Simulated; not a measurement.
Basis-set extrapolation for `C=CB(C)N` (PBE0-D4/def2-TZVP geometry, frozen core, the Gaussian-basis code of the program). Multiplicity 1, RHF reference.

|  | def2-TZVPP | def2-QZVPP |
| --- | --- | --- |
| HF | -197.516627 | -197.525963 |
| MP2 correlation | -0.814791 | -0.867966 |
| CCSD(T) correlation | -0.896842 | not run |

Energies in hartree. Use E(X) = E(∞) + A·exp(−7.88·√X) for Hartree–Fock and E(X) = E(∞) + B·X^(−2.97) for correlation, with X = 3 and 4, and add CCSD(T) minus MP2 of the smaller set to the MP2 limit.

**Question.** What is the CCSD(T) energy at the basis-set limit?

**Answer.** HF limit: -197.525963 + (-0.009336) × 0.13774 = -197.52725. MP2 limit: -0.867966 + (-0.053175) × 0.74074 = -0.90735. Higher-order term: -0.896842 − (-0.814791) = -0.08205. Total: -198.51665 hartree, 2.81 eV below CCSD(T)/def2-TZVPP.

Wall times of runs on this molecule (13 atoms): PBE0-D4/def2-TZVPP single point, 2.7 s; CCSD(T)/def2-TZVPP single point, 2.8 min. They ran on 4 threads of Arm Neoverse V1. The hosts were shared with other jobs. The program was a development build.
